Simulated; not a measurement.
Input (RPA@PBE/def2-TZVPP):

Input:
```yaml
crystal:
  periodic: [false, false, false]
  atoms:
    - {symbol: Sr, position_ang: [0.18626027, -0.31630097, 0.11351357]}
    - {symbol: Cl, position_ang: [1.54378434, 0.76688219, -1.84975441]}
    - {symbol: Cl, position_ang: [-1.96013083, -0.05985650, 1.59601820]}
basis:
  gaussian:
    orbitals: def2-TZVPP
hamiltonian:
  xc: pbe
magnetization: {spin_polarized: false}
correlation: {method: rpa, electrons: outside_noble_gas}
```

Output:

```
WARN dft: RAYON_NUM_THREADS=1 ignored (pool sized by the plan → 1); use --threads N
Functional definition: PBE
integrals: 0.09 GiB planned
743 factors; integrals over basis functions are off by at most 1.2e-3 eV
mean field: 0.48 GiB planned
mean field evaluation 1: about -25873.4818 eV, gradient 3.1e1 eV
mean field evaluation 2: about -25873.4803 eV, gradient 3.1e1 eV
mean field evaluation 4: about -25876.1211 eV, gradient 8.0e0 eV
mean field evaluation 8: about -25876.2883 eV, gradient 4.8e-1 eV
mean field evaluation 16: about -25876.2891 eV, gradient 3.6e-5 eV
mean field evaluation 32: about -25875.1191 eV, gradient 1.7e1 eV
mean field -25876.28905373 eV, -950.9360831460 hartree, gradient 4.7e-6 eV, S^2 0.000000; 2 other end points of the search recorded, 0 dependent functions left out
14 core orbitals not correlated
reference -25838.33894920 eV, -949.5414425279 hartree; 8, 8 occupied and 102, 102 virtual orbitals, 743 factors
Total energy: -25856.29068994 eV, -950.2011568319 hartree
```
